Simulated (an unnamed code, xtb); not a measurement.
## Ranking isomers of CH7B2O+

3 gas-phase structures of CH7B2O+, found in a search over its isomers (lower ones may exist). Each was relaxed with GFN2-xTB; where two conformers were screened, the lower at r2SCAN-D4/def2-SVP is listed:

A. `BC[OH+]B`, a singlet
B. `B[O+](B)C`, a singlet
C. `B[OH+]BC`, a singlet

Make a reasoned guess at their ranking by r2SCAN-D4/def2-SVP single-point energy.

Calculated order at r2SCAN-D4/def2-SVP: C (0.0), B (117.4), A (193.0) kJ/mol.

Energies above the lowest of each column, in kJ/mol; the last columns are at PBE0-D3(BJ)/def2-SVP geometries and were run for some of them only (a dash: not run or not comparable):

```
structure  GFN2-xTB  HF/STO-3G  r2SCAN-D4/def2-SVP  PBE0-D3(BJ)/def2-SVP  CCSD(T)/def2-SVP + ΔMP2/def2-TZVPP
        C       0.0        0.0                 0.0                   0.0                                 0.0
        B      25.5       60.5               117.4                 112.2                                91.7
        A     143.7      181.0               193.0                     –                                   –
```

Every level run on C puts it lowest or level with the lowest. Some further structures that were screened fall inside this span and aren't listed. Flexible structures stand in one conformer each, not always the lowest. Frequencies (PBE0-D3(BJ)/def2-SVP) were run for B, C alone. ΔMP2 is the change of the MP2 energy from the smaller to the larger basis.

Programs: unnamed code, xtb 6.7.1.

Wall times with 11 atoms in the input: unnamed code (14 runs), 0.12 s to 2 min each. They ran on one thread of Arm Neoverse V2. Each time covers all that its run computed. The hosts were shared with other jobs. The unnamed code was a development build.
